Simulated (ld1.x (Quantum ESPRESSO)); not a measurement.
## Sc (Z = 21) PAW: all-electron and pseudo phase curves

```json
{
  "Element": "scandium (Sc)",
  "Generator": "ld1.x (Quantum ESPRESSO) 7.5",
  "Type": "PAW",
  "Functional": "PBE",
  "Relativity": "scalar-relativistic",
  "Frozen core": "[Ne]",
  "Valence charge": "11",
  "Reference configuration": "3s2 3p6 3d1 4s0 4p0 (charge +2)",
  "Partial waves": "3s (bound): rcut 1.40, rcutus 1.55 bohr; 4s (bound, empty): rcut 1.40, rcutus 1.55 bohr; 3p (bound): rcut 1.55, rcutus 1.65 bohr; 4p (bound, empty): rcut 1.55, rcutus 1.65 bohr; 3d (bound): rcut 2.00, rcutus 2.65 bohr; 3d channel at 2.4 Ry: rcut 2.00, rcutus 2.65 bohr",
  "Local potential": "all-electron potential smoothed inside 1.75 bohr (lloc = -1)",
  "Core correction": "Bessel-smoothed model core, default radius (core density twice the valence density)",
  "Augmentation charge": "PSQ, inside the norm-conserving radii"
}
```

The phase is arctan(r·u′/u) with u = r·R(r), unwrapped; energies in Ry, scanned from -7 to 5 Ry. A pole is an energy at which the radial function vanishes at the test radius. The pseudo phase is shifted by a multiple of π to meet the all-electron one at the reference energy, and phase errors are pseudo minus all-electron; the curves can meet again beyond the range given. Levels narrower than the energy grid can be missing from the lists of poles.

For each channel, where are the poles, and over which energies does the pseudopotential scatter like the atom?

```
channel  radius (bohr)  reference energy (Ry)  poles, all-electron  poles, pseudo  unbroken range about the reference energy with phases within 0.05 rad  phase error 1 Ry above the reference energy (rad)
      s           2.89                  -1.17          -5.16, 0.69    -5.16, 0.70                                                              below 2.9                                             +0.001
      p           2.89                  -0.86          -3.56, 1.49    -3.56, 1.48                                                              below 3.7                                             -0.001
      d           2.89                  -1.32          -1.11, 2.73    -1.11, 2.74                                                              below 0.3                                             +0.009
```

The ghost test of this file was not conclusive. Its overlap operator is not positive definite in a basis up to 400 Ry (lowest eigenvalue s -3.16), so the file is unfit for use: the generalised eigenproblem breaks down once the basis is large enough, and its test numbers describe a broken file.

Phases in the p channel:

```json
{"E (Ry)": "-7.00", "all-electron": "1.422", "pseudo": "1.422"}
{"E (Ry)": "-6.48", "all-electron": "1.415", "pseudo": "1.415"}
{"E (Ry)": "-5.96", "all-electron": "1.405", "pseudo": "1.405"}
{"E (Ry)": "-5.44", "all-electron": "1.393", "pseudo": "1.393"}
{"E (Ry)": "-4.92", "all-electron": "1.378", "pseudo": "1.378"}
{"E (Ry)": "-4.40", "all-electron": "1.355", "pseudo": "1.355"}
{"E (Ry)": "-3.88", "all-electron": "1.289", "pseudo": "1.289"}
{"E (Ry)": "-3.36", "all-electron": "-1.744", "pseudo": "-1.744"}
{"E (Ry)": "-2.84", "all-electron": "-1.819", "pseudo": "-1.819"}
{"E (Ry)": "-2.32", "all-electron": "-1.880", "pseudo": "-1.880"}
{"E (Ry)": "-1.80", "all-electron": "-1.976", "pseudo": "-1.976"}
{"E (Ry)": "-1.28", "all-electron": "-2.185", "pseudo": "-2.185"}
{"E (Ry)": "-0.76", "all-electron": "-2.882", "pseudo": "-2.882"}
{"E (Ry)": "-0.24", "all-electron": "-4.071", "pseudo": "-4.071"}
{"E (Ry)": "0.28", "all-electron": "-4.465", "pseudo": "-4.466"}
{"E (Ry)": "0.80", "all-electron": "-4.612", "pseudo": "-4.612"}
{"E (Ry)": "1.32", "all-electron": "-4.692", "pseudo": "-4.693"}
{"E (Ry)": "1.84", "all-electron": "-4.750", "pseudo": "-4.752"}
{"E (Ry)": "2.36", "all-electron": "-4.801", "pseudo": "-4.806"}
{"E (Ry)": "2.88", "all-electron": "-4.860", "pseudo": "-4.868"}
{"E (Ry)": "3.40", "all-electron": "-4.943", "pseudo": "-4.965"}
{"E (Ry)": "3.92", "all-electron": "-5.106", "pseudo": "-5.186"}
{"E (Ry)": "4.44", "all-electron": "-5.631", "pseudo": "-6.132"}
{"E (Ry)": "4.96", "all-electron": "-7.014", "pseudo": "-7.343"}
```

Timing: the run behind this took 3.1 s of wall time on one thread (processor not recorded).
